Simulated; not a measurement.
Species: the mendelevium ion Md89+. Configuration: [Ne] 3s2.

Method: scalar-relativistic Kohn-Sham, exchange-only LDA, spin-polarised, spherical densities, point nucleus; computed with a radial shooting solver on a logarithmic mesh with Libxc functionals.

Energy parts (eV):
total: -645418.46
kinetic: 860551.81
electron-nucleus: -1539169.37
Hartree: 38798.16
exchange: -5599.05

Orbitals (lengths in bohr, moments of r in powers of bohr):
orbital,occ.,eigenvalue (eV),<1/r>
1s,2,-156119.3,148.1
2s,2,-37521.32,35.29
2p,6,-31790.00,27.60
3s,2,-15232.70,13.83

The highest occupied level is 3s at -15232.7 eV. Summed over all electrons, <r^2> = 0.05495 bohr^2, which gives a Langevin (diamagnetic) susceptibility term of -0.0435 x 10^-6 cm^3/mol. For comparison, the ionisation energy in NIST's Atomic Spectra Database is 15200 eV (theoretical). In exact Kohn-Sham theory the highest level is minus the ionisation energy, but local and semilocal functionals leave it too shallow, through self-interaction and a potential that decays too fast; potentials with the right tail come closer.

Beside tabulated values, note that scalar-relativistic runs lack spin-orbit coupling.

The run behind this took 0.09 s of wall time on one thread (processor not recorded).
